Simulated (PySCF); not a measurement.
Species: cyclo-(Me2SnNH)2, C4H14N2Sn2.
Geometry (PBE0-D3(BJ)/def2-SVP, Å), atoms numbered from 1 in this order:
```
atom  x, y, z in Å
Sn1   -0.498    0.119    1.452
C2    -2.137    1.387    2.039
C3     0.356   -0.944    3.117
N4     0.859    1.056    0.211
Sn5    0.486   -0.126   -1.440
C6    -0.375    0.949   -3.093
C7     2.119   -1.385   -2.060
N8    -0.862   -1.066   -0.195
H9    -3.060    0.796    2.130
H10   -1.928    1.868    3.005
H11   -2.276    2.161    1.271
H12    1.044   -1.712    2.739
H13   -0.437   -1.428    3.706
H14    0.907   -0.252    3.771
H15    1.809    1.258    0.515
H16    0.415    1.449   -3.672
H17   -1.073    1.705   -2.708
H18   -0.916    0.259   -3.758
H19    2.984   -0.771   -2.351
H20    2.403   -2.042   -1.227
H21    1.818   -2.000   -2.920
H22   -1.800   -1.327   -0.490
```

The closed-shell ground state was solved at several levels (PySCF, density fitting, gas phase). Atoms past krypton carry effective core potentials; spin–orbit coupling is left out.

| level | basis functions | HOMO (eV) | LUMO (eV) | gap (eV) | dipole (D) |
| --- | --- | --- | --- | --- | --- |
| B3LYP/pcSseg-1 (def2-TZVP on Sn) | 272 | -5.76 | -0.25 | 5.51 | 0.08 |
| wB97X-D/def2-SVPD | 296 | -7.88 | 1.36 | 9.24 | 0.07 |

Estimate the row for PBE0/pcSseg-1 (def2-TZVP on Sn), a basis of 272 functions; the other rows only guide the guess.

HOMO -6.00 eV, LUMO 0.02 eV, gap 6.02 eV, dipole 0.08 D.

Over all these levels, which gives the widest orbital gap and which the narrowest?

wB97X-D/def2-SVPD (range-separated hybrid) has the widest, 9.24 eV, and B3LYP/pcSseg-1 (def2-TZVP on Sn) (global hybrid, 20 % exact exchange) the narrowest, 5.51 eV. Functional and basis both differ between the two, so the spread mixes both effects.

How far do the dipole and the HOMO energy spread over the levels?

The dipole runs from 0.07 to 0.08 D (mean 0.08 D) and the HOMO from -7.88 to -5.76 eV.

One conformer stands for the species.

Wall times with 22 atoms in the input: B3LYP/pcSseg-1 Sn:def2-TZVP NMR shielding, 47 s; PBE0/pcSseg-1 Sn:def2-TZVP NMR shielding, 59 s; TDDFT wB97X-D/def2-SVPD, 1.7 min. They ran on one thread of AMD EPYC 9R45. Each time covers all that its run computed. The hosts were shared with other jobs.
